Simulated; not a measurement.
Pu IV, configuration [Xe] 4f14 5d10 5f5 6s1.75 6p6 6f0.25 (fractional occupations, a model configuration). Method: scalar-relativistic Kohn-Sham, BLYP, spin-polarised, spherical densities, point nucleus; open shells are filled with parallel spins first (spin-orbit coupling, left out, can overturn this in heavy ions); computed with a radial shooting solver on a logarithmic mesh with Libxc functionals.

Local quantities along the radius. ELF = 1/(1 + alpha^2) is the electron localisation function; alpha = (tau - tau_W)/tau_unif compares the Pauli kinetic energy density with that of the uniform gas (summed over spins); 4 pi r^2 rho is in e/bohr. tau is taken from the large components.

r (bohr),ELF,alpha,4 pi r^2 rho
0.001683,0.999,0.02782,46.79
0.002336,0.999,0.03655,66.42
0.003217,0.997,0.05161,89.21
0.004466,0.993,0.08167,113.1
0.0062,0.979,0.1478,131.3
0.008607,0.912,0.3106,136.7
0.01195,0.663,0.7134,128.2
0.01645,0.367,1.313,119.7
0.02284,0.401,1.221,133.5
0.03171,0.672,0.6990,170.3
0.04402,0.727,0.6128,184.7
0.0611,0.443,1.121,155.7
0.08415,0.415,1.188,154.2
0.1168,0.698,0.6583,179.6
0.1622,0.469,1.063,133.9
0.2251,0.411,1.197,115.7
0.31,0.717,0.6290,126.3
0.4303,0.421,1.173,67.30
0.5974,0.467,1.068,42.83
0.8293,0.606,0.8062,32.22
1.151,0.401,1.222,16.73
1.585,0.572,0.8645,9.610
2.201,0.473,1.056,3.390
3.055,0.043,4.694,0.5134
4.241,0.003,19.60,0.08535
5.887,0.003,18.08,0.04283
8.108,0.001,39.58,0.009405
11.25,0.000,251.0,0.0004242

On this mesh the ELF has minima near r = 0.019, 0.072, 0.19, 0.51, 1.2 bohr, which separate the shells, and maxima near 0.037 (0.74), 0.12 (0.70), 0.31 (0.72), 0.70 (0.64), 1.9 (0.59).

The run behind this took 0.39 s on one thread (processor not recorded).
